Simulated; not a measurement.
The numbers below are computed, except where a source is named.
Sr27+, 11 electrons, occupied as [He] 2s2 2p4 3s1 3d2 (not the ground configuration).

Level of theory: scalar-relativistic Kohn-Sham, SOGGA, spin-polarised, spherical densities, finite nucleus; open shells are filled with parallel spins first (spin-orbit coupling, left out, can overturn this in heavy ions); Fermi nuclear charge, rms radius 4.224 fm (a radial shooting solver on a logarithmic mesh with Libxc functionals).

Energy parts (eV):
total: -68367.393
kinetic: 70452.488
electron-nucleus: -146597.530
Hartree: 9328.835
exchange-correlation: -1551.186

Orbitals (lengths in bohr, moments of r in powers of bohr; <r^-3> diverges for s and p1/2; r(90%) holds 90 % of the orbital's charge):
| orbital | occ. | eigenvalue (eV) | <r^4> | <r^-3> | r(90%) |
|---|---|---|---|---|---|
| 1s up | 1 | -17536.14 | 0.00001093 | - | 0.0700 |
| 1s down | 1 | -17519.00 | 0.00001090 | - | 0.0699 |
| 2s up | 1 | -3572.240 | 0.001803 | - | 0.256 |
| 2s down | 1 | -3539.240 | 0.001808 | - | 0.257 |
| 2p up | 3 | -3369.601 | 0.001234 | 1953 | 0.233 |
| 2p down | 1 | -3333.432 | 0.001241 | 1950 | 0.234 |
| 3s up | 1 | -1403.327 | 0.05052 | - | 0.586 |
| 3s down | 0 | -1373.684 | 0.05150 | - | 0.589 |
| 3d up | 2 | -1250.860 | 0.03033 | 76.25 | 0.522 |
| 3d down | 0 | -1220.877 | 0.03096 | 75.76 | 0.524 |

The highest occupied level is 3d up at -1250.9 eV. The configuration is held as typed, so some empty levels lie below it. Summed over all electrons, <r^2> = 0.6284 bohr^2, which gives a Langevin (diamagnetic) susceptibility term of -0.498 x 10^-6 cm^3/mol. The density falls to 0.001 e/bohr^3 at r = 1.01 bohr. Spin moment in Bohr magnetons: 5. The electron density at the nucleus is 6.21e+04 e/bohr^3 (large components only). The spin density at the nucleus is 756.1 e/bohr^3 (1s -33.0, 2s 13.3, 3s 775.8).

Time and hardware: the calculation behind this needed 0.09 s of wall time on one thread of Arm Neoverse V2. The host was shared with other jobs, which can slow a run.
